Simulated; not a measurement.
Species: Mc. Configuration: [Rn] 5f14 6d10 7s2 7p3 (a chosen configuration; the ground configuration is not known). Calculated with a radial shooting solver on a logarithmic mesh with Libxc functionals: non-relativistic Kohn-Sham, exchange-only LDA, spin-polarised, spherical densities, point nucleus; open shells are filled with parallel spins first (spin-orbit coupling, left out, can overturn this in heavy ions); relativity is left out, which matters for an element this heavy.

Normalised radial functions P(r) = r R(r), r in bohr:

r	6p up	6d up
0.001596	0.0045	0.0000
0.002198	0.0082	0.0001
0.003051	0.0150	0.0003
0.004202	0.0266	0.0008
0.005833	0.0465	0.0020
0.008033	0.0773	0.0049
0.01115	0.1229	0.0117
0.01536	0.1782	0.0260
0.02132	0.2291	0.0553
0.02936	0.2353	0.1058
0.04075	0.1422	0.1807
0.05612	-0.0661	0.2510
0.07791	-0.2925	0.2478
0.1073	-0.2784	0.0855
0.1489	0.1073	-0.2109
0.2051	0.4476	-0.3544
0.2847	0.1247	-0.0565
0.3921	-0.5432	0.4279
0.54	-0.4384	0.4182
0.7496	0.5365	-0.2568
1.032	1.1274	-0.8795
1.433	0.8489	-0.9256
1.973	0.3390	-0.5736
2.74	0.0696	-0.2249
3.773	0.0070	-0.0562
5.237	0.0002	-0.0073
7.212	0.0000	-0.0005
10.01	0.0000	0.0000

6p up: eigenvalue -74.288 eV, 4 radial nodes at r = 0.0514, 0.138, 0.302, 0.634 bohr, <r> = 1.17 bohr, 90 % of the charge inside 1.65 bohr. 6d up: eigenvalue -26.996 eV, 3 radial nodes at r = 0.119, 0.295, 0.674 bohr, <r> = 1.43 bohr, 90 % of the charge inside 2.10 bohr.

The calculation behind this took 0.39 s (wall time) on one thread (processor not recorded).
